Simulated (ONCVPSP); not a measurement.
Pseudopotential generation for Mg: ONCV, LDA (Perdew-Zunger), scalar-relativistic.

ONCVPSP 4.0.1 was run on this input:

```
# ATOM AND REFERENCE CONFIGURATION
# atsym  z   nc   nv     iexc    psfile
  Mg 12.00    3    1        3      upf
#
#   n    l    f
    1    0    2.00
    2    0    2.00
    2    1    6.00
    3    0    2.00
#
# PSEUDOPOTENTIAL AND OPTIMIZATION
# lmax
    1
#
#   l,   rc,      ep,       ncon, nbas, qcut
    0    1.85    0.00    3    7    3.60
    1    1.60    0.02    4    8    4.20
#
# LOCAL POTENTIAL
# lloc, lpopt,  rc(5),   dvloc0
    4    3    1.35    1.00
#
# VANDERBILT-KLEINMAN-BYLANDER PROJECTORs
# l, nproj, debl
    0    2    3.00
    1    3    2.20
#
# MODEL CORE CHARGE
# icmod, fcfact, rcfact
    3    2.50    1.30
#
# LOG DERIVATIVE ANALYSIS
# epsh1, epsh2, depsh
   -2.00    5.00    0.02
#
# OUTPUT GRID
# rlmax, drl
    6.00    0.01
#
# TEST CONFIGURATIONS
# ncnf
    4
# nvcnf
#   n    l    f
    1
    3    0    1.00
#
    1
    3    0    1.50
#
    2
    3    0    1.00
    3    1    1.00
#
    2
    3    0    0.00
    3    1    1.00
#
```

Command:

```bash
oncvpsp.x < Mg.dat > Mg.out
```

Output (shortened: citation, most of the input echo, consistency checks and plot data are left out):

```
ONCVPSP  (Optimized Norm-Conservinng Vanderbilt PSeudopotential)
scalar-relativistic version 4.0.1

#   n    l    f        energy (Ha)
    1    0    2.00    -4.6062692E+01
    2    0    2.00    -2.9136483E+00
    2    1    6.00    -1.7167267E+00
    3    0    2.00    -1.7593428E-01

Reference configufation results
  iterations    25
  all-electron total energy (Ha)   -1.99453654D+02

Begin loop to  construct optimized pseudo wave functions
and semi-local pseudopoentials for all angular momenta

   Wellstate for l =  0  n =  5
     eigenvalue =   2.8241
     asymptotic potential =   3.3241
     half-point radius =  3.5125

Calculating optimized projector #   1

 for l=   0

    Fraction of norm inside rc  0.134667
    Optimizing pswf for qcut=   3.60 a_B^-1,  ecut=   6.47 Ha
    Residual kinetic energy error=  2.43D-05 Ha

    Energy error per electron        Cutoff
         Ha          eV             Ha
         0.01000     0.27211        2.21
         0.00100     0.02721        4.00
         0.00010     0.00272        5.47
         0.00001     0.00027       16.94

Calculating optimized projector #   2

 for l=   0

    Fraction of norm inside rc  0.130140
    Optimizing pswf for qcut=   3.60 a_B^-1,  ecut=   6.47 Ha
    Residual kinetic energy error=  1.35D-02 Ha

    Energy error per electron        Cutoff
         Ha          eV             Ha
         0.01000     0.27211        7.12
         0.00100     0.02721       30.30
         0.00010     0.00272       70.98

   Wellstate for l =  1  n =  3
     eigenvalue =   0.0200
     asymptotic potential =   0.5200
     half-point radius =  6.0249

   Wellstate for l =  1  n =  4
     eigenvalue =   2.2200
     asymptotic potential =   2.7200
     half-point radius =  2.7886

   Wellstate for l =  1  n =  5
     eigenvalue =   4.4200
     asymptotic potential =   4.9200
     half-point radius =  2.9045

Calculating optimized projector #   1

 for l=   1

    Fraction of norm inside rc  0.054339
    Optimizing pswf for qcut=   4.20 a_B^-1,  ecut=   8.84 Ha
    Residual kinetic energy error=  1.04D-02 Ha

    Energy error per electron        Cutoff
         Ha          eV             Ha
         0.01000     0.27211        9.02
         0.00100     0.02721       67.94
         0.00010     0.00272       82.16
         0.00001     0.00027      113.83

Calculating optimized projector #   2

 for l=   1

    Fraction of norm inside rc  0.219522
    Optimizing pswf for qcut=   4.20 a_B^-1,  ecut=   8.84 Ha
    Residual kinetic energy error=  2.80D-01 Ha

    Energy error per electron        Cutoff
         Ha          eV             Ha
         0.01000     0.27211       72.12
         0.00100     0.02721      105.12
         0.00010     0.00272      135.06

Calculating optimized projector #   3

 for l=   1

    Fraction of norm inside rc  0.131376
    Optimizing pswf for qcut=   4.20 a_B^-1,  ecut=   8.84 Ha
    Residual kinetic energy error=  9.36D-01 Ha

    Energy error per electron        Cutoff
         Ha          eV             Ha
         0.01000     0.27211       43.29
         0.00100     0.02721      129.02
         0.00010     0.00272      151.45
         0.00001     0.00027      218.99

Construct Vanderbilt / Kleinmman-Bylander projectors

B matrix Hermiticity error, ll=   0
   1   2   -8.5500E-05

  Orthonormal projector coefficients  4.2090E+00  6.6767E-01

B matrix Hermiticity error, ll=   1
   1   2    5.9701E-05
   1   3   -1.0487E-04
   2   3    1.3552E-04

  Orthonormal projector coefficients -2.1399E+01 -8.8391E+00  4.2587E+00

Model core correction analysis
  based on d2Exc/dn_idn_j

d2excae - all-electron derivatives

   -3.602681D-02

d2excps - pseudofunction derivatives with no core correction

   -4.130402D-02

rms 2nd derivative error    5.277217E-03

rmatch, rhocmatch    1.6928    0.1597

Teter function model core charge with specified parameters

d2excps - pseudofunction derivatives with core correction

   -3.855791D-02

rms 2nd derivative error    2.531107E-03

Pseudoatom total energy   -0.845259

Diagnostic tests using Vanderbilt-Kleinman-Bylander pseudopotentials
  1 or more projectors used as specified by nproj input data

   l    rcore       rmatch      e in        delta e   norm test  slope test

   0   1.8517240   1.9079464  -0.1759343  -0.0000120   0.9999486   1.0001120
   0   1.8517240   1.9079464   2.8240657  -0.0000460   1.0004022   1.0004022

   1   1.6040752   1.6527784   0.0200000   0.0000042   1.0001086   1.0001086
run_diag: lschvkbbe ERROR   2   2   1  60  2.22000001E+00  1.94800001E+00
   1   1.6040752   1.6527784   2.2200000  -0.2720000   0.2315978   0.3409261
run_diag: lschvkbbe ERROR   3   3   1  60  4.42000000E+00  3.92800000E+00
   1   1.6040752   1.6527784   4.4200000  -0.4920000   1.6845936   1.0718916

 Testing for bound ghosts
   n   l    E NL Schr. Eq   E Basis Diag.   E Cutoff

   1   0       -0.175946       -0.146076     54.08

       1                       -1.704755    152.00  WARNING - GHOST(-)
   2   1       -0.050608        0.090224    152.00

 Testing for highly-localized positive-energy ghosts
       l    <radius>/rc     E Basis Diag.   E Cutoff

       0        0.795846        4.351153     54.08  WARNING - GHOST(+)

Test configuration 0

   n   l     f        eae           eps        diff
   1   0  2.0000  -46.06269233
   2   0  2.0000   -2.91364835
   2   1  6.0000   -1.71672669
   3   0  2.0000   -0.17593428   -0.17594625   -1.20D-05

    Total energies and differences
      AE_ref= -1.99453654D+02  AE_tst= -1.99453654D+02  dif=  0.00D+00
      PS_ref= -8.45259312D-01  PS_tst= -8.45259312D-01  dif=  2.22D-16
      PSP excitation error= -2.22D-16

Test configuration 1

   n   l     f        eae           eps        diff
   1   0  2.0000  -46.40272014
   2   0  2.0000   -3.24860302
   2   1  6.0000   -2.05116349
   3   0  1.0000   -0.42362319   -0.42243705    1.19D-03

    Total energies and differences
      AE_ref= -1.99453654D+02  AE_tst= -1.99156949D+02  dif=  2.97D-01
      PS_ref= -8.45259312D-01  PS_tst= -5.48938463D-01  dif=  2.96D-01
      PSP excitation error=  3.83D-04

Test configuration 2

   n   l     f        eae           eps        diff
   1   0  2.0000  -46.22203001
   2   0  2.0000   -3.07100820
   2   1  6.0000   -1.87388458
   3   0  1.5000   -0.29516746   -0.29487330    2.94D-04

    Total energies and differences
      AE_ref= -1.99453654D+02  AE_tst= -1.99336346D+02  dif=  1.17D-01
      PS_ref= -8.45259312D-01  PS_tst= -7.28003615D-01  dif=  1.17D-01
      PSP excitation error=  5.17D-05

Test configuration 3

   n   l     f        eae           eps        diff
   1   0  2.0000  -46.13968489
   2   0  2.0000   -2.98946266
   2   1  6.0000   -1.79194517
   3   0  1.0000   -0.21203689   -0.21150622    5.31D-04
   3   1  1.0000   -0.07824987   -0.07826242   -1.25D-05

    Total energies and differences
      AE_ref= -1.99453654D+02  AE_tst= -1.99324181D+02  dif=  1.29D-01
      PS_ref= -8.45259312D-01  PS_tst= -7.16024943D-01  dif=  1.29D-01
      PSP excitation error=  2.38D-04

Test configuration 4

   n   l     f        eae           eps        diff
   1   0  2.0000  -46.46895997
   2   0  2.0000   -3.31445259
   2   1  6.0000   -2.11613682
   3   1  1.0000   -0.28949350   -0.28841198    1.08D-03

    Total energies and differences
      AE_ref= -1.99453654D+02  AE_tst= -1.98995571D+02  dif=  4.58D-01
      PS_ref= -8.45259312D-01  PS_tst= -3.88871080D-01  dif=  4.56D-01
      PSP excitation error=  1.69D-03
```

Note: ghosts flagged at negative energy: p at -46.4 eV; GHOST(+) flagged for s at 118.4 eV. A true bound ghost makes a file unfit for plane-wave use.

The run took about 2.1 s on one core of a shared server CPU.
